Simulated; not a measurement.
Calculated with an electronic-structure code (gas phase, PBE0-D4/def2-TZVP geometries, no zero-point term in ΔE). CBS: MP2 limit from def2 TZ/QZ plus the TZ coupled-cluster correction, frozen cores. This one scheme is used for every species. Functionals use def2-TZVPP. Each species was taken in one conformer, which may not be the lowest.

Consider the substitution at a C–O bond: `BNCO` + CH₃OH → `BNCOC` + H₂O.

| level | ΔE (kJ/mol) | difference from CCSD(T)/CBS |
| --- | --- | --- |
| PBE-D4 | -7.4 | 4.2 |
| r2SCAN-D4 | -8.7 | 2.9 |
| PBE0-D4 | -7.8 | 3.8 |
| ωB97X-V | -7.8 | 3.8 |
| PBE | -4.6 | 7.0 |
| r2SCAN | -7.7 | 3.9 |
| PBE0 | -5.3 | 6.3 |
| HF/def2-TZVPP | -3.6 | 8.0 |
| MP2/def2-TZVPP | -12.6 | -1.0 |
| SCS-MP2/def2-TZVPP | -10.0 | 1.6 |
| CCSD/def2-TZVPP | -9.2 | 2.4 |
| CCSD(T)/def2-TZVPP | -10.2 | 1.4 |
| MP2/def2-QZVPP | -13.6 | -2.0 |
| HF/CBS(def2) | -4.1 | 7.5 |
| MP2/CBS(def2) | -14.0 | -2.4 |
| CCSD/CBS(def2) | -10.5 | 1.1 |
| CCSD(T)/CBS | -11.6 | 0 |

Largest T1 diagnostic among the species: 0.012.

The D4 term adds −4.1 kJ/mol with B3LYP and −2.5 kJ/mol with PBE0; it sums over pairs of atoms, weighted by their polarisabilities, and B3LYP, whose exchange is more repulsive, gets the larger term. In def2-TZVPP, CCSD(T) changes the Hartree–Fock value by −6.6 kJ/mol (the triples alone add −1.1 kJ/mol) and MP2 changes it by −9.0 kJ/mol.

B3LYP here is the variant with VWN-RPA as its local correlation; programs differ in this.

CCSD(T)/CBS has its own doubt, a few kJ/mol and more with outer-core shells, so smaller differences from it don't rank the levels.

Wall times of runs on species here (3 to 13 atoms): PBE-D4/def2-TZVPP single point (4 runs), 0.25 to 2.7 s each on 2 to 4 threads; wB97X-V/def2-TZVPP single point (4 runs), 0.5 to 8.5 s each on 2 to 4 threads; MP2/def2-QZVPP single point (2 runs), 21 to 31 s each on 2 to 4 threads; CCSD(T)/def2-QZVPP single point (2 runs), 1.4 to 87 s each on 2 threads. The processor was Arm Neoverse V1 (where recorded). Some hosts were shared, so the times are rough. The program was a development build.
